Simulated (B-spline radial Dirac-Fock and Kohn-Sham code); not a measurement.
X-ray form factors of hassium in several charge states

Calculated with a B-spline atomic structure program, using Dirac-Fock densities.

Configurations: Hs⁹¹⁺ [Ne] 3s2 3p5; Hs⁹²⁺ [Ne] 3s2 3p4; Hs⁹⁶⁺ [Ne] 3s2. The first column is f₀ of Hs⁹¹⁺, the others are differences from it.

| s (Å⁻¹) | Hs⁹¹⁺ | Δ Hs⁹²⁺ | Δ Hs⁹⁶⁺ |
| --- | --- | --- | --- |
| 0 | 17.000 | -1.000 | -5.000 |
| 0.1 | 16.991 | -0.999 | -4.994 |
| 0.2 | 16.965 | -0.995 | -4.978 |
| 0.3 | 16.921 | -0.990 | -4.950 |
| 0.4 | 16.860 | -0.982 | -4.912 |
| 0.5 | 16.782 | -0.972 | -4.863 |
| 0.7 | 16.577 | -0.946 | -4.735 |
| 0.9 | 16.310 | -0.911 | -4.569 |
| 1.1 | 15.988 | -0.871 | -4.369 |
| 1.4 | 15.412 | -0.798 | -4.016 |
